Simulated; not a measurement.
U III, 90 electrons, occupied as [Rn] 5f3 7p1 (not the ground configuration).

Method: non-relativistic Kohn-Sham, TPSS, spin-polarised, spherical densities, point nucleus; open shells are filled with parallel spins first (spin-orbit coupling, left out, can overturn this in heavy ions); meta-GGA in the generalised Kohn-Sham scheme; relativity is left out, which matters for an element this heavy; computed with a radial shooting solver on a logarithmic mesh with Libxc functionals.

Energy parts (hartree):
part                       energy
total                 -25667.1301
kinetic                25662.0030
electron-nucleus      -60834.2697
Hartree                 9939.2836
exchange-correlation    -434.1470

Orbitals (lengths in bohr, moments of r in powers of bohr):
| orbital | occ. | eigenvalue (hartree) | <1/r> | <r^4> |
|---|---|---|---|---|
| 1s up | 1 | -3694.067 | 91.46 | 3.275e-07 |
| 1s down | 1 | -3694.067 | 91.46 | 3.275e-07 |
| 2s up | 1 | -640.8917 | 21.68 | 0.00005129 |
| 2s down | 1 | -640.8914 | 21.68 | 0.00005129 |
| 2p up | 3 | -619.8839 | 21.73 | 0.00003181 |
| 2p down | 3 | -619.8837 | 21.73 | 0.00003181 |
| 3s up | 1 | -161.8645 | 8.539 | 0.001650 |
| 3s down | 1 | -161.8504 | 8.539 | 0.001650 |
| 3p up | 3 | -151.6226 | 8.500 | 0.001433 |
| 3p down | 3 | -151.6097 | 8.500 | 0.001433 |
| 3d up | 5 | -132.5592 | 8.449 | 0.0009158 |
| 3d down | 5 | -132.5498 | 8.449 | 0.0009157 |
| 4s up | 1 | -41.24637 | 3.865 | 0.03194 |
| 4s down | 1 | -41.24273 | 3.865 | 0.03194 |
| 4p up | 3 | -36.51775 | 3.787 | 0.03293 |
| 4p down | 3 | -36.51333 | 3.787 | 0.03292 |
| 4d up | 5 | -27.73027 | 3.634 | 0.03440 |
| 4d down | 5 | -27.72371 | 3.634 | 0.03438 |
| 4f up | 7 | -15.59039 | 3.396 | 0.03561 |
| 4f down | 7 | -15.57822 | 3.396 | 0.03554 |
| 5s up | 1 | -9.46483 | 1.783 | 0.5719 |
| 5s down | 1 | -9.41410 | 1.787 | 0.5683 |
| 5p up | 3 | -7.64588 | 1.694 | 0.6962 |
| 5p down | 3 | -7.58904 | 1.698 | 0.6914 |
| 5d up | 5 | -4.47746 | 1.494 | 1.159 |
| 5d down | 5 | -4.40844 | 1.499 | 1.154 |
| 5f up | 3 | -0.95082 | 1.026 | 7.353 |
| 5f down | 0 | -0.87563 | 1.017 | 8.098 |
| 6s up | 1 | -1.91218 | 0.7699 | 13.66 |
| 6s down | 1 | -1.85833 | 0.7610 | 14.19 |
| 6p up | 3 | -1.39406 | 0.6889 | 21.47 |
| 6p down | 3 | -1.34929 | 0.6793 | 22.46 |
| 7p up | 1 | -0.41842 | 0.2706 | 704.9 |

The highest occupied level is 7p up at -11.386 eV. The configuration is held as typed, so some empty levels lie below it. The density falls to 0.001 e/bohr^3 at r = 4.86 bohr. Virial ratio -V/T = 2.00020. Spin moment in Bohr magnetons: 4. The electron density at the nucleus is 5.622e+05 e/bohr^3. The spin density at the nucleus is -0.147 e/bohr^3 (1s -0.005, 2s -0.088, 3s -0.589, 4s 0.385, 5s -2.433, 6s 2.584).

Timing: the run behind this took 0.28 s on one thread (processor not recorded).
